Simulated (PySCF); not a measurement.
These are ωB97X-D3(BJ)/def2-TZVP // B3LYP-D3(BJ)/def2-SVP run with PySCF values and carry that method's errors. All species are isolated molecules in the gas phase. One relaxed conformer stands for a flexible species; it need not be the lowest. Excitations are Tamm–Dancoff values on a coarser integration grid. The basis has no diffuse functions, so Rydberg states are missing or too high.

Reference species (SMILES): `C[O][Ga]([O]C)[O]C` (neutral, multiplicity 1).

```json
{
  "S1 oscillator strength": "0.000",
  "S1 excitation (TDA)": "6.19 eV"
}
```

Changed species: `C[O][GaH][O]C` (C–O–Ga–O torsion 0°, O–Ga–O–C torsion -180°) (1 of 3 OCH3 replaced by H; the reference has 0 of 3 OCH3 replaced by H).

Predict the effect on the S1 oscillator strength and S1 excitation (TDA).

the S1 oscillator strength stays essentially unchanged; the S1 excitation (TDA) rises by 0.39 eV, to 6.58 eV.
